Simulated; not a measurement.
Mean bond length (Å) of eight halogen compounds: PBE-D3(BJ) beside B3LYP-D3(BJ), computed with an electronic-structure code for isolated molecules in the bases named; differences from unrounded values. The eight are the first of their class met in an unordered collection, after screening for sound electronic states; none was chosen by its value. Each level has its own optimised geometry.

```
molecule                                                                  basis  B3LYP-D3(BJ)  PBE-D3(BJ)  difference
---------------------------------------------------------------------  --------  ------------  ----------  ----------
C₃H₄ClF, SMILES C/C=C(\F)Cl                                            def2-SVP         1.287       1.293       0.006
C5H5F, SMILES C(=C/C=C/F)=C                                            def2-SVP         1.225       1.232       0.007
(E)-1-bromo-2-fluoroprop-1-ene (C3H4BrF), SMILES C/C(F)=C\Br           def2-SVP         1.307       1.312       0.006
C₅H₇F, SMILES C#C[C@H](F)CC                                            def2-SVP         1.234       1.241       0.007
(E)-1,2-dichloro-1,2-difluoroethene (C₂Cl₂F₂), SMILES F/C(Cl)=C(/F)Cl  def2-SVP         1.484       1.490       0.006
C4H3Br, SMILES C#C/C=C\Br                                              def2-SVP         1.303       1.309       0.006
1-bromo-1-fluorocyclopropane (C3H4BrF), SMILES FC1(Br)CC1              def2-SVP         1.351       1.358       0.006
trans-1,3,3,3-tetrafluoropropene (C3H2F4), SMILES FC(F)(/C=C/F)F       def2-SVP         1.296       1.305       0.008
```

PBE-D3(BJ) lies below B3LYP-D3(BJ) in 0 and above it in 8 of the eight; the mean signed difference is 0.007 and the largest 0.008 Å.
